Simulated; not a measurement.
Successive ionisation energies (eV) of one element, from differences of total energies of ions in their ground configurations, starting at charge 0: 8.257, 17.732, 25.765, 34.064, 52.675, 63.932, 112.15, 130.77, 149.92, 169.52, 189.54, 216.24, 237.76, 259.67, 281.91, 304.45, 400.87, 425.55, 450.02, 482.19, 507.90, 533.36. Calculated with a radial shooting solver on a logarithmic mesh with Libxc functionals: non-relativistic Kohn-Sham, TPSS, spin-polarised, spherical densities, point nucleus; open shells are filled with parallel spins first (spin-orbit coupling, left out, can overturn this in heavy ions); meta-GGA in the generalised Kohn-Sham scheme; relativity is left out, which matters for an element this heavy. Which element is it?

Answer. Polonium (Z = 84). The first species listed is Po in [Hg] 6p4, the last Po21+ in [Kr] 4d10 4f14 5s2 5p1.

Run times: 23 timed runs behind this needed 0.18 to 2.6 s of wall time each (median 0.2 s), on one thread (processor not recorded).
